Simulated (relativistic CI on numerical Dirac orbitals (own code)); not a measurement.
**One change at a time: Fl LVIII**

Base calculation: Dirac-Coulomb-Breit CI, KLI orbitals optimised for each configuration, a model potential for QED, unscaled Slater integrals.

Configurations in the expansion (outside the closed core [Ar] 3d10): 4s2 4p6 4d10 4f11, 4s2 4p6 4d9 4f12, 4s2 4p6 4d8 4f13, 4s2 4p6 4d10 4f10 5s, 4s2 4p6 4d10 4f9 5s2, 4s2 4p5 4d10 4f12, 4s2 4p6 4d10 4f10 5p, 4s2 4p6 4d9 4f10 5s2, 4s2 4p4 4d10 4f13, 4s 4p6 4d10 4f12, 4s2 4p5 4d9 4f13, 4p6 4d10 4f13, 4s 4p6 4d9 4f13, 4s 4p5 4d10 4f13, 4s 4p6 4d10 4f11 5s, 4p6 4d10 4f12 5s. Levels of other configurations are missing.

Variants: (1) only the first configuration. Shifts of the energy above 4s2 4p6 4d10 4f11 4I°_15/2, in eV, for the lowest level and the first level of each name with at least 55 % of one term (blank where a level changes its place among those of its configuration and J or its character, or is not in the variant):

```
                     Level     Base    Δ(1)
4s2 4p6 4d10 4f11 4I°_15/2    0.000   0.000
 4s2 4p6 4d10 4f11 2D°_5/2   18.324  +0.834
4s2 4p6 4d10 4f11 4I°_13/2   41.091  -0.021
 4s2 4p6 4d10 4f11 4F°_7/2   49.173  +0.360
 4s2 4p6 4d10 4f11 4G°_9/2   53.183  +0.377
 4s2 4p6 4d10 4f11 2P°_1/2   55.953  +0.882
4s2 4p6 4d10 4f11 2I°_13/2   56.720  +0.233
4s2 4p6 4d10 4f11 2L°_17/2   58.705  -0.121
 4s2 4p6 4d10 4f11 4D°_7/2   60.291  +0.575
 4s2 4p6 4d10 4f11 2G°_7/2   72.545  +0.657
4s2 4p6 4d10 4f11 4I°_11/2   85.409  +0.076
4s2 4p6 4d10 4f11 2K°_13/2   95.237  +0.105
4s2 4p6 4d10 4f11 2L°_15/2   99.682  -0.083
 4s2 4p6 4d10 4f11 4D°_1/2  102.290  +0.686
  4s2 4p6 4d9 4f12 4K_17/2  521.623        
  4s2 4p6 4d9 4f12 4H_13/2  524.349        
  4s2 4p6 4d9 4f12 4I_15/2  531.099
```

At this charge energies of transitions that change n are usually good to better than 1 %, and those within a shell (Δn = 0) to a few per cent.

Ionisation energy from the two ground configurations alone: base 3531.91 eV.

LS names give the leading component of a level, which can be under half, so a name can repeat, a term be missing and a line seem to break the LS rules.

Run times: of two timed runs behind this, the shorter took 0.06 s of wall time and the longer 1.4 s, on one thread (processor not recorded).
